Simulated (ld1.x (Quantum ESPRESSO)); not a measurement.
**LDA (PZ) RRKJ dataset for rhodium, fully relativistic all-electron reference.**

ld1.x (Quantum ESPRESSO) 7.5 was run on this input:

```
&input
   title='Rh', zed=45., rel=2, dft='PZ', iswitch=3,
   config='[Kr] 4d8 5s1 5p0', rel_dist='average',
   nld=5, rlderiv=3.40, eminld=-2.0, emaxld=5.0, deld=0.02
 /
 &inputp
   pseudotype=2, tm=.false., rho0=0.005, lloc=2,
   nlcc=.true.,
   file_pseudopw='Rh.UPF', file_wfcaegen='ae.wfc', file_wfcncgen='nc.wfc', file_beta='beta', file_chi='chi'
 /
3
5S  1  0   1.00   0.00  2.70  2.70  0.0
5P  2  1   0.00   0.00  3.15  3.15  0.0
4D  3  2   8.00   0.00  1.75  1.75  0.0
 &test
   configts(1)='4d8 5s1 5p0'
 /
```

Command:

```bash
ld1.x < Rh.in > Rh.out
```

The program printed (shortened: banner, matrices, multipoles, cross overlaps and the repeated all-electron block are left out):

```
Program LD1 v.7.5
     --------------------------- All-electron run ----------------------------

     Rh
     dirac relativistic calculation

     atomic number is 45.00
     dft =PZ   lsd =0 sic =0 latt =0  beta=0.20 tr2=1.0E-14
     Exchange-correlation= PZ
                           (   1   1   0   0   0   0   0)
     mesh =1233 r(mesh) =  98.82371 a.u. xmin = -7.00 dx = 0.01250
     1 Ry =  13.60569312 eV, c = 137.03599908

     n l j   nl                  e(Ry)          e(Ha)          e(eV)
     Spin orbit split results
     1 0 0.5 1S 1( 2.00)     -1690.2176      -845.1088    -22996.5819
     2 0 0.5 2S 1( 2.00)      -245.0476      -122.5238     -3334.0431
     2 1 0.5 2P 1( 2.00)      -227.0285      -113.5142     -3088.8797
     2 1 1.5 2P 1( 4.00)      -216.4160      -108.2080     -2944.4902
     3 0 0.5 3S 1( 2.00)       -43.7544       -21.8772      -595.3085
     3 1 0.5 3P 1( 2.00)       -36.6951       -18.3475      -499.2620
     3 1 1.5 3P 1( 4.00)       -34.8686       -17.4343      -474.4113
     4 0 0.5 4S 1( 2.00)        -6.0642        -3.0321       -82.5082
     4 1 0.5 4P 1( 2.00)        -3.9123        -1.9562       -53.2301
     4 1 1.5 4P 1( 4.00)        -3.6213        -1.8107       -49.2705
     3 2 1.5 3D 1( 4.00)       -22.3207       -11.1604      -303.6890
     3 2 2.5 3D 1( 6.00)       -21.9601       -10.9801      -298.7827
     4 2 1.5 4D 1( 3.20)        -0.4695        -0.2347        -6.3872
     4 2 2.5 4D 1( 4.80)        -0.4404        -0.2202        -5.9923
     5 0 0.5 5S 1( 1.00)        -0.3376        -0.1688        -4.5933
     5 1 0.5 5P 1( 0.00)        -0.0778        -0.0389        -1.0584
     5 1 1.5 5P 1( 0.00)        -0.0686        -0.0343        -0.9339
     Averaged results
     1 0     1S 1( 2.00)     -1690.2176      -845.1088    -22996.5819
     2 0     2S 1( 2.00)      -245.0476      -122.5238     -3334.0431
     2 1     2P 1( 6.00)      -219.9535      -109.9768     -2992.6201
     3 0     3S 1( 2.00)       -43.7544       -21.8772      -595.3085
     3 1     3P 1( 6.00)       -35.4774       -17.7387      -482.6949
     4 0     4S 1( 2.00)        -6.0642        -3.0321       -82.5082
     4 1     4P 1( 6.00)        -3.7183        -1.8592       -50.5904
     3 2     3D 1(10.00)       -22.1044       -11.0522      -300.7452
     4 2     4D 1( 8.00)        -0.4520        -0.2260        -6.1503
     5 0     5S 1( 1.00)        -0.3376        -0.1688        -4.5933
     5 1     5P 1( 0.00)        -0.0717        -0.0358        -0.9754

     final scf error:  6.4E-15 reached in  27 iterations

     Etot =   -9560.817675 Ry,   -4780.408838 Ha, -130081.551297 eV

     Ekin =    9964.908672 Ry,    4982.454336 Ha,  135579.489389 eV
     Encl =  -23155.656632 Ry,  -11577.828316 Ha, -315048.758196 eV
     Eh   =    3898.150454 Ry,    1949.075227 Ha,   53037.038823 eV
     Exc  =    -268.220169 Ry,    -134.110085 Ha,   -3649.321313 eV

     normalization and overlap integrals

     s(1S/1S) =  1.000000  <r> =   0.0327  <r2> =    0.0014  r(max) =   0.0211
     s(2S/2S) =  1.000000  <r> =   0.1417  <r2> =    0.0237  r(max) =   0.1201
     s(2P/2P) =  1.000000  <r> =   0.1204  <r2> =    0.0178  r(max) =   0.0936
     s(2P/2P) =  1.000000  <r> =   0.1252  <r2> =    0.0191  r(max) =   0.0971
     s(3S/3S) =  1.000000  <r> =   0.3912  <r2> =    0.1753  r(max) =   0.3520
     s(3P/3P) =  1.000000  <r> =   0.3835  <r2> =    0.1712  r(max) =   0.3390
     s(3P/3P) =  1.000000  <r> =   0.3944  <r2> =    0.1808  r(max) =   0.3476
     s(4S/4S) =  1.000000  <r> =   0.9792  <r2> =    1.0884  r(max) =   0.8766
     s(4P/4P) =  1.000000  <r> =   1.0595  <r2> =    1.2896  r(max) =   0.9216
     s(4P/4P) =  1.000000  <r> =   1.0916  <r2> =    1.3694  r(max) =   0.9568
     s(3D/3D) =  1.000000  <r> =   0.3686  <r2> =    0.1626  r(max) =   0.2882
     s(3D/3D) =  1.000000  <r> =   0.3721  <r2> =    0.1655  r(max) =   0.2918
     s(4D/4D) =  1.000000  <r> =   1.5799  <r2> =    3.1218  r(max) =   1.1398
     s(4D/4D) =  1.000000  <r> =   1.6080  <r2> =    3.2432  r(max) =   1.1541
     s(5S/5S) =  1.000000  <r> =   3.2522  <r2> =   12.2483  r(max) =   2.6336
     s(5P/5P) =  1.000000  <r> =   4.8517  <r2> =   28.2797  r(max) =   3.6449
     s(5P/5P) =  1.000000  <r> =   5.0652  <r2> =   30.8615  r(max) =   3.8318

     ------------------------ End of All-electron run ------------------------

     --------------------- Generating NC pseudopotential ---------------------

      Generating local pot.: lloc=2, j= 1.50, matching radius rcloc =   1.7500

      Generating local pot.: lloc=2, j= 2.50, matching radius rcloc =   1.7500

      Computing core charge for nlcc:

       r > 0.98 : true rho core
       r < 0.98 : rho core = a sin(br)/r    a=  13.89  b=   2.34

      Integrated core pseudo-charge :  10.18

     Fully relativistic calculation: |psi|^2

     Wfc 5S LC norm =  0.99996473 SC norm =  0.00003391 missing  0.00000136

     Wfc 5P LC norm =  0.99998520 SC norm =  0.00001470 missing  0.00000010

     Wfc 5P LC norm =  0.99998650 SC norm =  0.00001119 missing  0.00000231

      Wfc   5S  rcut= 2.700  Estimated cut-off energy=        6.14 Ry
      Using 4 Bessel functions for this wfc, rho(0) = 0.005
      This function has    0 nodes for 0 < r <    2.700

      Wfc   5P  rcut= 3.137  Estimated cut-off energy=       17.48 Ry
      This function has    0 nodes for 0 < r <    3.137

      Wfc   5P  rcut= 3.137  Estimated cut-off energy=       17.43 Ry
      This function has    0 nodes for 0 < r <    3.137

     ------------------- End of pseudopotential generation -------------------

     Computing logarithmic derivative in   3.40283
     Computing logarithmic derivative in   3.40283
     Computing the partial wave expansion
     R is outside the sphere for l=    0 j= 0.50
     R is outside the sphere for l=    1 j= 0.50
     R is outside the sphere for l=    1 j= 1.50
       no projector for channel:   2
       no projector for channel:   2

     ---------------------- Testing the pseudopotential ----------------------

     Rh
     dirac relativistic calculation

     atomic number is 45.00   valence charge is  9.00
     dft =PZ   lsd =0 sic =0 latt =0  beta=0.20 tr2=1.0E-14
     mesh =1233 r(mesh) =  98.82371 xmin = -7.00 dx = 0.01250

     n l  j  nl             e AE (Ry)       e PS (Ry)    De AE-PS (Ry)
     3 2 1.5 4D   1( 3.20)       -0.46945       -0.45189       -0.01756  !
     3 2 2.5 4D   1( 4.80)       -0.44043       -0.45189        0.01146  !
     1 0 0.5 5S   1( 1.00)       -0.33760       -0.33760        0.00000
     2 1 0.5 5P   1( 0.00)       -0.07779       -0.07779       -0.00000
     2 1 1.5 5P   1( 0.00)       -0.06864       -0.06864        0.00000

     eps = 2.7E-15  iter = 15

     Etot =   -9560.817675 Ry,   -4780.408838 Ha, -130081.551297 eV
     Etotps =   -60.582304 Ry,     -30.291152 Ha,    -824.264235 eV

     Ekin =      42.706636 Ry,      21.353318 Ha,     581.053388 eV
     Encl =    -118.869169 Ry,     -59.434585 Ha,   -1617.297440 eV
     Ehrt =      42.341171 Ry,      21.170585 Ha,     576.080976 eV
     Ecxc =     -27.214396 Ry,     -13.607198 Ha,    -370.270719 eV
     (Ecc =     -15.493388 Ry,      -7.746694 Ha,    -210.798278 eV)
     Epseu=       0.453454 Ry,       0.226727 Ha,       6.169560 eV

     ---------------------- End of pseudopotential test ----------------------
```

Note: ghost states, extra bound levels that the all-electron valence spectrum of the same l lacks: s at -85.6 eV, p3/2 at -36.5 eV, p1/2 at -31.9 eV. A true bound ghost makes a file unfit for plane-wave use.

Generation and configuration tests took about 4.8 s on one core of a shared server CPU.

Transferability test of the new file with ld1.x, input:

```
&input
   title='Rh', zed=45., rel=2, dft='PZ', iswitch=2,
   config='[Kr] 4d8 5s1 5p0', rel_dist='average'
 /
 &test
   file_pseudo='Rh.UPF', nconf=8,
   configts(1)='4d8 5s1 5p0',
   configts(2)='4d8 5s0 5p0',
   configts(3)='4d7 5s0 5p0',
   configts(4)='4d6 5s0 5p0',
   configts(5)='4d8.5 5s0.5 5p0',
   configts(6)='4d7 5s2 5p0',
   configts(7)='4d8 5s0 5p1',
   configts(8)='4d5 5s0 5p0'
 /
```

```bash
ld1.x < Rh.test.in > Rh.test.out
```

Pseudopotential blocks of its output, shortened (energy terms left out; the distinct warnings before each block abridged to one line each):

```
     ---------------------- Testing the pseudopotential ----------------------

     n l  j  nl             e AE (Ry)       e PS (Ry)    De AE-PS (Ry)
     3 2 1.5 4D   1( 3.20)       -0.46945       -0.45189       -0.01756  !
     3 2 2.5 4D   1( 4.80)       -0.44043       -0.45189        0.01146  !
     1 0 0.5 5S   1( 1.00)       -0.33760       -0.33760        0.00000
     2 1 0.5 5P   1( 0.00)       -0.07779       -0.07779       -0.00000
     2 1 1.5 5P   1( 0.00)       -0.06864       -0.06864        0.00000

     eps = 6.1E-15  iter = 15

     Etot =   -9560.817675 Ry,   -4780.408838 Ha, -130081.551297 eV
     Etotps =   -60.582304 Ry,     -30.291152 Ha,    -824.264238 eV

     ---------------------- End of pseudopotential test ----------------------

          Warning: n=2, l=1 expected 0 nodes, found 1
     ---------------------- Testing the pseudopotential ----------------------

     n l  j  nl             e AE (Ry)       e PS (Ry)    De AE-PS (Ry)
     3 2 1.5 4D   1( 3.20)       -1.03589       -1.01643       -0.01946  !
     3 2 2.5 4D   1( 4.80)       -1.00611       -1.01643        0.01032  !
     1 0 0.5 5S   1( 0.00)       -0.81705       -0.81872        0.00167
     2 1 0.5 5P   1( 0.00)       -0.47866       -0.47866        0.00000
     2 1 1.5 5P   1( 0.00)       -0.46002       -0.46002        0.00000

     eps = 8.6E-15  iter = 11

     Etot =   -9560.244928 Ry,   -4780.122464 Ha, -130073.758675 eV
     Etotps =   -60.008878 Ry,     -30.004439 Ha,    -816.462375 eV
     dEtot_ae =       0.572747 Ry
     dEtot_ps =       0.573426 Ry,   Delta E=      -0.000679 Ry

     ---------------------- End of pseudopotential test ----------------------

          ---------------------- Testing the pseudopotential ----------------------

     n l  j  nl             e AE (Ry)       e PS (Ry)    De AE-PS (Ry)
     3 2 1.5 4D   1( 2.80)       -1.92962       -1.91795       -0.01166  !
     3 2 2.5 4D   1( 4.20)       -1.89657       -1.91795        0.02138  !
     1 0 0.5 5S   1( 0.00)       -1.47023       -1.47215        0.00192
     2 1 0.5 5P   1( 0.00)       -1.04461       -1.04461        0.00000
     2 1 1.5 5P   1( 0.00)       -1.01419       -1.01419        0.00000

     eps = 4.2E-15  iter = 13

     Etot =   -9558.792059 Ry,   -4779.396030 Ha, -130053.991386 eV
     Etotps =   -58.553712 Ry,     -29.276856 Ha,    -796.663841 eV
     dEtot_ae =       2.025616 Ry
     dEtot_ps =       2.028592 Ry,   Delta E=      -0.002976 Ry

     ---------------------- End of pseudopotential test ----------------------

          ---------------------- Testing the pseudopotential ----------------------

     n l  j  nl             e AE (Ry)       e PS (Ry)    De AE-PS (Ry)
     3 2 1.5 4D   1( 2.40)       -2.94123       -2.95043        0.00920  !
     3 2 2.5 4D   1( 3.60)       -2.90480       -2.95043        0.04563  !
     1 0 0.5 5S   1( 0.00)       -2.20347       -2.21148        0.00801  !
     2 1 0.5 5P   1( 0.00)       -1.70057       -1.70057        0.00000
     2 1 1.5 5P   1( 0.00)       -1.65830       -1.65830        0.00000

     eps = 4.7E-15  iter = 10

     Etot =   -9556.386268 Ry,   -4778.193134 Ha, -130021.258924 eV
     Etotps =   -56.129472 Ry,     -28.064736 Ha,    -763.680369 eV
     dEtot_ae =       4.431408 Ry
     dEtot_ps =       4.452832 Ry,   Delta E=      -0.021425 Ry

     ---------------------- End of pseudopotential test ----------------------

          ---------------------- Testing the pseudopotential ----------------------

     n l  j  nl             e AE (Ry)       e PS (Ry)    De AE-PS (Ry)
     3 2 1.5 4D   1( 3.40)       -0.38029       -0.36174       -0.01855  !
     3 2 2.5 4D   1( 5.10)       -0.35244       -0.36174        0.00930  !
     1 0 0.5 5S   1( 0.50)       -0.30257       -0.30391        0.00134
     2 1 0.5 5P   1( 0.00)       -0.05887       -0.05993        0.00105
     2 1 1.5 5P   1( 0.00)       -0.05111       -0.05213        0.00102

     eps = 9.9E-15  iter = 12

     Etot =   -9560.861259 Ry,   -4780.430630 Ha, -130082.144287 eV
     Etotps =   -60.624993 Ry,     -30.312497 Ha,    -824.845052 eV
     dEtot_ae =      -0.043584 Ry
     dEtot_ps =      -0.042689 Ry,   Delta E=      -0.000895 Ry

     ---------------------- End of pseudopotential test ----------------------

          ---------------------- Testing the pseudopotential ----------------------

     n l  j  nl             e AE (Ry)       e PS (Ry)    De AE-PS (Ry)
     3 2 1.5 4D   1( 2.80)       -0.66826       -0.65806       -0.01020  !
     3 2 2.5 4D   1( 4.20)       -0.63680       -0.65806        0.02126  !
     1 0 0.5 5S   1( 2.00)       -0.40991       -0.40803       -0.00189
     2 1 0.5 5P   1( 0.00)       -0.11571       -0.11571        0.00000
     2 1 1.5 5P   1( 0.00)       -0.10341       -0.10341        0.00000

     eps = 9.1E-15  iter = 14

     Etot =   -9560.642630 Ry,   -4780.321315 Ha, -130079.169685 eV
     Etotps =   -60.402597 Ry,     -30.201299 Ha,    -821.819202 eV
     dEtot_ae =       0.175045 Ry
     dEtot_ps =       0.179707 Ry,   Delta E=      -0.004662 Ry

     ---------------------- End of pseudopotential test ----------------------

          BEWARE! Errors in PS-KS equations
     Warning: n=3, l=2 expected 0 nodes, found 1
     ---------------------- Testing the pseudopotential ----------------------

     n l  j  nl             e AE (Ry)       e PS (Ry)    De AE-PS (Ry)
     3 2 1.5 4D   1( 3.20)       -0.59147       -1.01643        0.42496  !
     3 2 2.5 4D   1( 4.80)       -0.56203       -1.01643        0.45440  !
     1 0 0.5 5S   1( 0.00)       -0.42319       -0.55015        0.12696  !
     2 1 0.5 5P   1( 0.33)       -0.14543       -0.01966       -0.12577  !
     2 1 1.5 5P   1( 0.67)       -0.13462       -0.01575       -0.11887  !

     eps = 4.8E-15  iter = 30

     Etot =   -9560.543246 Ry,   -4780.271623 Ha, -130077.817497 eV
     Etotps =   -60.025933 Ry,     -30.012966 Ha,    -816.694418 eV
     dEtot_ae =       0.274429 Ry
     dEtot_ps =       0.556372 Ry,   Delta E=      -0.281942 Ry

     ---------------------- End of pseudopotential test ----------------------

          ---------------------- Testing the pseudopotential ----------------------

     n l  j  nl             e AE (Ry)       e PS (Ry)    De AE-PS (Ry)
     3 2 1.5 4D   1( 2.00)       -4.04959       -4.09360        0.04400  !
     3 2 2.5 4D   1( 3.00)       -4.00967       -4.09360        0.08392  !
     1 0 0.5 5S   1( 0.00)       -3.00378       -3.02881        0.02503  !
     2 1 0.5 5P   1( 0.00)       -2.43062       -2.43062        0.00000
     2 1 1.5 5P   1( 0.00)       -2.37646       -2.37646        0.00000

     eps = 4.0E-15  iter = 10

     Etot =   -9552.921194 Ry,   -4776.460597 Ha, -129974.114196 eV
     Etotps =   -52.616031 Ry,     -26.308016 Ha,    -715.877571 eV
     dEtot_ae =       7.896481 Ry
     dEtot_ps =       7.966273 Ry,   Delta E=      -0.069792 Ry

     ---------------------- End of pseudopotential test ----------------------
```
